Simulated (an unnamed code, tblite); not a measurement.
Forces on CuCp(CO) (C6H5CuO) at its PBE-D4/def2-SVP geometry. The state is a singlet with charge 0.

The xTB rows come from tblite.

GFN1-xTB (tblite), largest force 2.47 eV/Å:

```xyz
13
positions Å, forces eV/Å
Cu    0.446    0.731   -0.612   -0.210   -0.340    0.284
C     0.724   -1.153    0.492   -0.124    0.237   -0.109
C    -0.317   -1.330   -0.480    0.071    0.270    0.073
C    -1.378   -0.417   -0.164    0.272    0.099    0.014
C    -0.993    0.323    1.003    0.199   -0.041   -0.206
C     0.306   -0.132    1.409   -0.045    0.045   -0.282
H     1.668   -1.709    0.534   -0.594    0.065    0.155
H    -0.307   -2.045   -1.312   -0.133    0.143    0.586
H    -2.322   -0.312   -0.712    0.338   -0.261    0.446
H    -1.592    1.094    1.504    0.168   -0.590   -0.072
H     0.874    0.230    2.274   -0.409   -0.388   -0.252
C     1.198    1.958   -1.635    1.057    1.718   -1.432
O     1.693    2.761   -2.304   -0.590   -0.956    0.796
```

GFN2-xTB (tblite), largest force 1.39 eV/Å:

```
Cu -0.041 -0.067 0.057
C -0.389 0.389 -0.118
C 0.067 0.467 0.307
C 0.533 0.067 0.169
C 0.365 -0.259 -0.343
C -0.206 -0.059 -0.521
H -0.659 0.280 0.040
H -0.055 0.382 0.604
H 0.562 -0.147 0.421
H 0.338 -0.577 -0.257
H -0.416 -0.313 -0.493
C 0.497 0.804 -0.669
O -0.596 -0.967 0.804
```

revPBE-D4/def2-TZVP (unnamed code), largest force 0.35 eV/Å:

```
Cu 0.031 0.053 -0.044
C 0.237 -0.182 0.037
C -0.017 -0.225 -0.200
C -0.275 -0.003 -0.123
C -0.181 0.178 0.162
C 0.135 0.067 0.261
H -0.295 0.185 -0.020
H 0.002 0.236 0.257
H 0.305 -0.025 0.167
H 0.195 -0.236 -0.166
H -0.175 -0.106 -0.282
C 0.105 0.165 -0.136
O -0.068 -0.107 0.088
```

Wall times with 13 atoms in the input: revPBE-D4/def2-TZVP single point in the unnamed code, 11 s on 4 threads, on Intel Xeon at 2.5 GHz. The hosts were shared, and the unnamed code was a development build.
